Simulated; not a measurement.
Reactions of `C[Se]C=S`.

Calculated with an electronic-structure code (gas phase, PBE0-D4/def2-TZVP geometries, no zero-point term in ΔE). CCSD(T)/CBS adds triple-zeta CCSD(T) − MP2 to the extrapolated MP2 energy (def2 sets, frozen cores). This one scheme is used for every species, atoms too. For atomizations the MP2-based limit and the directly extrapolated one differ by several kJ/mol either way, and by 10 to 25 for some Ge, Se and Sn compounds, so smaller differences from it don't rank the levels. Open shells (•) are unrestricted, without spin–orbit coupling. Spin–orbit coupling would lower the free atoms: a little for C, S; clearly for Se. Elements past krypton have def2 core potentials. For As, Se, Sn outer-core shells are correlated without core-valence functions, so the limit isn't a true one: a few kJ/mol of doubt a bond, and 10 to 20 or more in all where bonds break to atoms. Scalar relativity is left out up to krypton. One conformer a species, not always the lowest.

Problem. Order these by ΔE at CCSD(T)/CBS, lowest first. (Best estimate.)
A. `C[Se]C=S` + `[CH3][SnH]([F])[Cl]` → `C[Se][Sn]([CH3])([F])[Cl]` + `C=S`
B. `C[Se]C=S` + arsine → `C[Se][AsH2]` + `C=S`
C. `C[Se]C=S` + `SB(Cl)Cl` → `C[Se]B(Cl)Cl` + `S=CS`
D. `C[Se]C=S` + `NCS` → `C[Se]CN` + `S=CS`
E. `C[Se]C=S` + `C=C(O)O` → `C=C(O)OC=S` + `C[SeH]`
F. `C[Se]C=S` → 2 C• + 4 H• + S• + Se•

Solution. A (-0.96 eV), B (-0.34 eV), D (-0.18 eV), C (0.00 eV), E (+0.41 eV), F (+29.05 eV).

Largest T1 diagnostic: 0.018, for `S=CS`.

Wall-clock times of runs on species here (4 to 12 atoms): PBE0-D4/def2-TZVP relaxation (14 runs), 1.4 to 61 s each on 2 to 4 threads, plus one NVIDIA H100 GPU for one of the runs; PBE0-D4/def2-TZVP vibrational analysis (11 runs), 4.7 s to 2.1 min each on 2 to 4 threads. They ran on various AMD EPYC, Arm Neoverse and Intel Xeon processors (where recorded). Some hosts and some GPUs were shared, and the program was a development build.
